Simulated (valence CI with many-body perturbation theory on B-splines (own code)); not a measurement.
Values are calculated unless marked as measured or tabulated.
## Ra²⁴⁺: what each term of the Hamiltonian does

Method: relativistic CI+MBPT: four valence electrons over a frozen Dirac-Fock core [Kr] 4d10 4f14, a basis of 11 s, 11 p, 9 d, 7 f, 5 g, 2 h, 1 i functions for each j, with the one-electron correlation potential Σ1 (screened to all orders), the two-electron term Σ2, the three-electron term Σ3, Breit, model QED; selected single and double excitations, second order for the rest (own B-spline code, finite nucleus).

No measured levels were compared; by estimate levels hold to about 250 cm⁻¹ or 0.2 % of their energy and the worst to 1 %, as in measured heavy ions of charge 2 to 7. The list stops below the first excitations out of the core.

Each rung adds one term. CI alone is the Dirac-Coulomb CI over the frozen core; QED comes last and gives the full result, which names the levels. Energies are above (5s^2 5p1/2^2) J=0 on the same rung, in eV.

Levels are named by their leading jj configuration (3d3/2^4 stands for four electrons in 3d with j = 3/2), which in mixed levels can hold well under half, so a name can repeat and another be missing.

```json
{"Level": "(5s^2 5p1/2 5p3/2) J=1", "CI alone": "47.17"}
{"Level": "(5s^2 5p1/2 5p3/2) J=2", "CI alone": "49.62"}
{"Level": "(5s^2 5p3/2^2) J=2", "CI alone": "98.70"}
{"Level": "(5s^2 5p3/2^2) J=0", "CI alone": "104.04"}
{"Level": "(5s 5p1/2^2 5p3/2) J=2", "CI alone": "104.39"}
{"Level": "(5s 5p1/2^2 5p3/2) J=1", "CI alone": "112.97"}
```

Question: What do these energies become with core correlation, Breit and QED?

Answer: (5s^2 5p1/2 5p3/2) J=1 47.67 (+0.503); (5s^2 5p1/2 5p3/2) J=2 50.04 (+0.413); (5s^2 5p3/2^2) J=2 99.57 (+0.872); (5s^2 5p3/2^2) J=0 104.73 (+0.688); (5s 5p1/2^2 5p3/2) J=2 105.17 (+0.775); (5s 5p1/2^2 5p3/2) J=1 112.93 (-0.033).

Question: How does the ionisation energy move along the ladder, and which term matters most?

Answer: CI alone 718.26, + Σ1 721.07, + Σ2 721.82, + Σ3 721.74, + Breit 720.68, + QED 720.66 eV. The largest step is Σ1, 2.81 eV. NIST lists 740 ± 40 eV (theoretical).

Run time: the run behind this took 2.3 min of wall time on one thread of AMD EPYC 7R43 (Zen 3). The host was shared with other jobs.
